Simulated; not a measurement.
Here is a job for the program on the 1-aminoethyl radical, CH3–CH–NH2 (a doublet), with one C–H bond of the methyl group stretched to 1.5 times its length and the other atoms not relaxed.
Input:
```yaml
crystal:
  periodic: [false, false, false]
  atoms:
    - {symbol: C, position_ang: [1.23129600, -0.25669769, -0.09655273]}
    - {symbol: C, position_ang: [-0.05799116, 0.17393746, 0.49940779]}
    - {symbol: N, position_ang: [-1.20100732, 0.14966202, -0.31016964]}
    - {symbol: H, position_ang: [1.64723200, 0.48863493, -0.78864494]}
    - {symbol: H, position_ang: [2.33655114, -0.50472145, 1.07927964]}
    - {symbol: H, position_ang: [1.10338449, -1.18365188, -0.65721155]}
    - {symbol: H, position_ang: [-0.05524989, 0.94758192, 1.24931036]}
    - {symbol: H, position_ang: [-2.06668125, 0.26362547, 0.19896649]}
    - {symbol: H, position_ang: [-1.22959588, -0.64521633, -0.93569883]}
basis:
  gaussian:
    orbitals: STO-3G
hamiltonian:
  xc: b3lyp
magnetization: {spin_polarized: true, initial_magnetization: 1}
```

Q: What total energy does B3LYP/STO-3G run with an electronic-structure code give?

A: -132.7267 Eh

Q: What <S^2> does B3LYP/STO-3G give?

A: 0.755

Q: Give the number of basis functions at the level B3LYP/STO-3G.

A: 21
